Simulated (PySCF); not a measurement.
Constitutional and geometric isomers with formula C3H5N. Gas-phase values, no solvent. One relaxed conformer stands for each flexible species; it need not be the lowest. Strings in code marks are SMILES.

Quantity: electronic energy of isomers of C3H5N relative to `CCC#N`, in kcal/mol.

A: `CC=C=N`
B: `C1=CNC1`
C: `C#CCN`
D: `C1=NCC1`
E: `C=C=NC`
F: `[H]/N=C\C=C` (C–C–C–N torsion 180°)

Question: Rank these by electronic energy of isomers of C3H5N relative to `CCC#N` (lowest first), as B3LYP/3-21G // B3LYP-D3(BJ)/def2-TZVP (PySCF) gives it.

Answer: A (29.2 kcal/mol), F (29.9 kcal/mol), E (31.1 kcal/mol), D (47.5 kcal/mol), C (50.8 kcal/mol), B (54.1 kcal/mol)
